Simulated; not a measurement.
SbMe2Et (C₄H₁₁Sb), relaxed as a singlet with RKS r2SCAN-D4/def2-SVP, starting from the GFN2-xTB geometry. Force threshold 0.02 eV/Å.

In the def2 sets Sb takes a core potential; there is no spin–orbit coupling.

Start:

Cartesian coordinates in Å:
```
C 1.068 1.137 -1.209
C -0.934 -1.219 -1.816
C -0.326 -0.416 1.176
C 0.011 0.543 2.299
Sb -0.962 0.611 -0.647
H 1.430 1.951 -0.591
H 1.087 1.453 -2.246
H 1.715 0.275 -1.085
H -1.796 -1.829 -1.570
H -0.028 -1.775 -1.598
H -0.964 -0.982 -2.873
H 0.539 -1.029 0.926
H -1.134 -1.080 1.478
H 0.347 0.001 3.182
H 0.806 1.223 1.998
H -0.858 1.136 2.575
```

```json
{"step": "1", "energy (eV)": "-10861.5527", "largest force component (eV/Å)": "0.526", "SCF passes": "19"}
{"step": "2", "energy (eV)": "-10861.5954", "largest force component (eV/Å)": "0.279", "SCF passes": "20"}
{"step": "3", "energy (eV)": "-10861.6060", "largest force component (eV/Å)": "0.161", "SCF passes": "20"}
{"step": "4", "energy (eV)": "-10861.6084", "largest force component (eV/Å)": "0.039", "SCF passes": "20"}
{"step": "5", "energy (eV)": "-10861.6087", "largest force component (eV/Å)": "0.006", "SCF passes": "20"}
```

Force components are those of the run's own axes.

End:

```xyz
16

C     1.067    1.154   -1.208
C    -0.936   -1.242   -1.836
C    -0.340   -0.417    1.189
C     0.024    0.548    2.310
Sb   -0.968    0.593   -0.658
H     1.415    1.982   -0.572
H     1.092    1.487   -2.256
H     1.741    0.292   -1.084
H    -1.808   -1.864   -1.583
H    -0.014   -1.807   -1.630
H    -0.980   -0.998   -2.908
H     0.511   -1.065    0.919
H    -1.171   -1.079    1.487
H     0.338    0.011    3.222
H     0.857    1.212    2.024
H    -0.827    1.192    2.587
```

By distances, no bond broke or formed. The bond that changes most is C2–H9, from 1.08 to 1.10 Å (atoms count from 1).

No frequencies were taken in this run, so the end may be a saddle point.

Hardware: 4 threads of Arm Neoverse V2 on a shared host. Wall time 11 s.
